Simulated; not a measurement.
Reactions of C5H15FN2SeTi, SMILES `C[Se][Ti]([F])([N](C)C)[N](C)C`.

Gas-phase electronic energies from the program, PBE0-D4/def2-TZVP geometries. CCSD(T)/CBS is the MP2 limit (def2-TZVPP, def2-QZVPP) plus CCSD(T) − MP2 in def2-TZVPP, frozen cores. This one scheme is used for every species. DFT in def2-TZVPP. B3LYP here is the variant with VWN-RPA as its local correlation; programs differ in this. def2 core potentials past Kr. For Ga, Hf, Se, Ti outer-core shells are correlated without core-valence functions, which leaves a few kJ/mol of doubt a bond. Scalar relativity is left out up to krypton. Each species was taken in one conformer, which may not be the lowest.

```csv
reaction,CCSD(T)/CBS(def2) (kcal/mol)
`C[Se][Ti]([F])([N](C)C)[N](C)C` + `[NH2][Ga]([F])[F]` → `C[N](C)[Ti]([NH2])([F])[N](C)C` + `C[Se][Ga]([F])[F]`,-1.5
`C[Se][Ti]([F])([N](C)C)[N](C)C` + `[NH2][Hf]([Cl])([Cl])[Cl]` → `C[Se][Hf]([Cl])([Cl])[Cl]` + `C[N](C)[Ti]([NH2])([F])[N](C)C`,6.5
`C[Se][Ti]([F])([N](C)C)[N](C)C` + `C[N](C)[AlH2]` → `C[N](C)[Ti]([F])([N](C)C)[N](C)C` + `C[Se][AlH2]`,2.0
`C[Se][Ti]([F])([N](C)C)[N](C)C` + `[CH3][GaH][NH2]` → `[CH3][GaH][Se]C` + `C[N](C)[Ti]([NH2])([F])[N](C)C`,-1.2
`C[Se][Ti]([F])([N](C)C)[N](C)C` + `CNC` → `C[N](C)[Ti]([F])([N](C)C)[N](C)C` + `C[SeH]`,8.5
`C[Se][Ti]([F])([N](C)C)[N](C)C` + `NB(F)Cl` → `C[Se]B(F)Cl` + `C[N](C)[Ti]([NH2])([F])[N](C)C`,?
`C[Se][Ti]([F])([N](C)C)[N](C)C` + `[NH2][Ti]([OH])([F])[F]` → `C[Se][Ti]([OH])([F])[F]` + `C[N](C)[Ti]([NH2])([F])[N](C)C`,?
```

Problem. Fill in the missing values. (Best estimate.)

Solution. Computed: `C[Se][Ti]([F])([N](C)C)[N](C)C` + `NB(F)Cl` → `C[Se]B(F)Cl` + `C[N](C)[Ti]([NH2])([F])[N](C)C`: +25.7 kcal/mol; `C[Se][Ti]([F])([N](C)C)[N](C)C` + `[NH2][Ti]([OH])([F])[F]` → `C[Se][Ti]([OH])([F])[F]` + `C[N](C)[Ti]([NH2])([F])[N](C)C`: +5.3 kcal/mol.

Largest T1 diagnostic: 0.024, for `[NH2][Ti]([OH])([F])[F]`.

Wall-clock times of runs on species here (6 to 29 atoms): PBE0-D4/def2-TZVPP single point (17 runs), 1.1 to 67 s each on 2 to 11 threads, plus one NVIDIA H100 GPU for 4 of the runs; PBE0-D4/def2-TZVP vibrational analysis (12 runs), 41 s to 5.2 min each on 2 to 4 threads. They ran on various AMD EPYC, Arm Neoverse and Intel Xeon processors (where recorded). Some hosts and some GPUs were shared, and the program was a development build.
